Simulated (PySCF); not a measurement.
Al2(mu-F)2(F)4 (Al2F6), SMILES [F][Al]([F])[F].[F][Al]([F])[F] (of the two monomers; the molecule is their bridged dimer), neutral, multiplicity 1.

Geometry optimised at PBE-D3(BJ)/def2-SVP. The isomer is the one that the SMILES or the coordinates give; other isomers of the formula were not compared.

Level of theory: PBE-D3(BJ)/def2-SVP (PySCF 2.14.0).

Frequencies are harmonic and unscaled.

```
mode  ν (cm⁻¹)  IR (km/mol)  moving atoms (share of kinetic energy)
----  --------  -----------  --------------------------------------
1           52          2.1                                 F 100 %
2           93          0.0                                 F 100 %
3          162          0.0                                  F 96 %
4          163          0.0                         F 70 %, Al 30 %
5          190          0.0                                 F 100 %
6          204         58.1                         F 83 %, Al 17 %
7          217         75.9                         F 83 %, Al 17 %
8          254          0.0                         Al 59 %, F 41 %
9          308         40.9                         F 87 %, Al 13 %
10         382          0.0                         F 55 %, Al 45 %
11         458          0.0                         F 79 %, Al 21 %
12         553        161.4                         F 85 %, Al 15 %
13         570          0.0                                  F 94 %
14         586        223.4                         Al 51 %, F 49 %
15         790        301.4                         F 64 %, Al 36 %
16         832          0.0                         F 54 %, Al 46 %
17         969          0.0                         Al 53 %, F 47 %
18         981        254.6                         Al 55 %, F 45 %
```
